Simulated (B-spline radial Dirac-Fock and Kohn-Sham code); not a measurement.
Method: Dirac-Fock (average of configuration) total-energy differences with a finite nucleus, the Breit interaction including its frequency dependence, and self-energy and vacuum-polarisation corrections. Computed with a radial B-spline solver. Free atoms and ions in their tabulated ground configurations, energies from the vacuum level.

Q: Order these levels by binding energy, lowest first.
A. Te²⁺ 3p1/2
B. Dy⁶⁺ 3s
C. Ra⁷⁺ 4s
D. Ta⁵⁺ 3d5/2
E. Am⁷⁺ 4s
F. I 3s

A: A (903.5 eV), F (1084.2 eV), C (1307.3 eV), E (1739.0 eV), D (1803.6 eV), B (2150.8 eV).
